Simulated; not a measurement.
Rn3+, configuration [Hg] 6p3 (the NIST ground configuration).

Calculated with a radial shooting solver on a logarithmic mesh with Libxc functionals: scalar-relativistic Kohn-Sham, PBE, spin-unpolarised, spherical densities, point nucleus.

Energy parts (eV):
part                       energy
total                  -640945.83
kinetic                 735641.63
electron-nucleus      -1606150.90
Hartree                 240952.50
exchange-correlation    -11389.06

Orbitals (lengths in bohr, moments of r in powers of bohr; <r^-3> diverges for s and p1/2; r(90%) holds 90 % of the orbital's charge):
orbital  occ.  eigenvalue (eV)  r(90%)   <1/r>      <r^2>  <r^-3>
1s          2        -98684.72  0.0277   109.5  0.0003147       -
2s          2        -17995.72  0.0985   25.75   0.004747       -
2p          6        -15257.08  0.0947   22.18   0.004119   35870
3s          2        -4437.314   0.239   9.526    0.03045       -
3p          6        -3663.294   0.248   8.506    0.03196    8476
3d         10        -2923.648   0.233   7.949    0.02652   995.1
4s          2        -1081.922   0.510   4.126     0.1434       -
4p          6        -828.6114   0.552   3.680     0.1654    2143
4d         10        -550.8989   0.592   3.318     0.1832   225.4
4f         14        -248.2283   0.639   2.951     0.1962   47.99
5s          2        -233.0246    1.09   1.792     0.6603       -
5p          6        -159.1026    1.24   1.544     0.8504   446.6
5d         10         -77.3717    1.58   1.227      1.306   34.82
6s          2         -50.9516    2.52  0.7306      3.511       -
6p          3         -34.5805    3.10  0.5895      5.222   65.64

The highest occupied level is 6p at -34.580 eV. For comparison, the ionisation energy in NIST's Atomic Spectra Database is 37 eV (theoretical). In exact Kohn-Sham theory the highest level is minus the ionisation energy, but local and semilocal functionals leave it too shallow, through self-interaction and a potential that decays too fast; potentials with the right tail come closer. The density falls to 0.001 e/bohr^3 at r = 3.78 bohr. Summed over all electrons, <r^2> = 48.57 bohr^2, which gives a Langevin (diamagnetic) susceptibility term of -38.5 x 10^-6 cm^3/mol.

Beside tabulated values, note that spin-unpolarised runs miss the spin-polarisation part of the exchange energy of open shells, and scalar-relativistic runs lack spin-orbit coupling.

Timing: the calculation behind this took 0.27 s of wall time on one thread (processor not recorded).
